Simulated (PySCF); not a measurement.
Ga(F)(Cl)2(OH2) (Cl2FGaH2O), SMILES O.[F][Ga]([Cl])[Cl] (of its parts, which are bonded in the computed structure), neutral, multiplicity 1.

Coordinates come from a B3LYP-D3(BJ)/def2-SVP optimisation. The structure was generated by enumeration; whether it is a known compound was not checked.

Method: PySCF with PBE/def2-TZVP.

The molecule is in vacuum.

Computed frontier levels, gap, dipole moment and polarisability:
```
Quantity                                                                                                         Value
---------------------------------------------------------------------------------------------  -----------------------
highest occupied level                                                                                        -7.59 eV
lowest empty level                                                                                            -2.12 eV
orbital gap                                                                                                    5.47 eV
dipole moment                                                                                                   4.23 D
quadrupole, principal values (traceless, Buckingham form, about the centre of nuclear charge)  -8.74, -6.61, 15.36 D·Å
mean static polarisability                                                                        57.2 bohr³ (8.48 Å³)
polarisability, principal values                                                                46.9, 55.7, 69.0 bohr³
```
